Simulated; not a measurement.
Cost and result up the ladder for SiMe3(NHEt) (C5H15NSi) (22 atoms). Charge 0, multiplicity 1. Geometry: PBE-D4/def2-SVP.

Cartesian coordinates in Å:
```
C -0.846 0.062 -1.785
C -0.517 -2.227 0.229
C -2.455 0.129 0.858
C 1.861 0.424 0.690
C 2.395 1.525 -0.234
N 0.434 0.489 0.958
Si -0.813 -0.366 0.065
H 0.117 -0.198 -2.272
H -1.020 1.147 -1.942
H -1.647 -0.493 -2.317
H -1.295 -2.802 -0.316
H -0.534 -2.540 1.293
H 0.466 -2.523 -0.194
H -2.473 -0.124 1.937
H -3.300 -0.399 0.370
H -2.643 1.218 0.756
H 0.153 1.351 1.432
H 2.435 0.447 1.647
H 2.086 -0.570 0.244
H 1.902 1.487 -1.228
H 3.491 1.433 -0.387
H 2.201 2.530 0.196
```

The program on 4 threads of Intel Xeon 6975P-C on a shared host. Times are rough, and most runs start from the orbitals of an earlier one. ωB97X-V/def2-TZVP serves as the yardstick here, not as an exact answer. Differences are given only for rows in sets of like size (and for xTB, whose basis is part of the method), since another set adds its own error. Binding counts from free atoms at the same level (C triplet, N quartet, Si triplet, H doublet; other spins of the atoms weren't run), without zero-point energy or a counterpoise term.

Correlated methods freeze 11 core orbitals.

Correlated methods converge slowly with the basis.

| level | functions | wall time |
| --- | --- | --- |
| HF/STO-3G | 54 | 0.2 s |
| PBE-D4/def2-SVP | 177 | 1.1 s |
| PBE0-D4/def2-SVP | 177 | 1.6 s |
| revPBE-D4/def2-TZVP | 313 | 2.1 s |
| PBE-D4/def2-TZVP (with forces) | 313 | 2.6 s |
| r2SCAN-D4/def2-TZVP | 313 | 3.4 s |
| MP2/def2-TZVP | 313 | 4 s |
| PBE0-D4/def2-TZVP | 313 | 4.4 s |
| ωB97X-V/def2-TZVP | 313 | 8 s |

Question: Estimate what each level gives for the binding energy per atom (eV).

Answer: 
```tsv
level	binding energy per atom (eV)	difference from ωB97X-V/def2-TZVP (eV)
HF/STO-3G	3.73	–
PBE-D4/def2-SVP	4.04	–
PBE0-D4/def2-SVP	4.00	–
revPBE-D4/def2-TZVP	3.94	-0.03
PBE-D4/def2-TZVP (with forces)	4.02	0.04
r2SCAN-D4/def2-TZVP	3.96	-0.01
MP2/def2-TZVP	3.85	-0.13
PBE0-D4/def2-TZVP	3.98	0.00
ωB97X-V/def2-TZVP	3.97	0.00
```
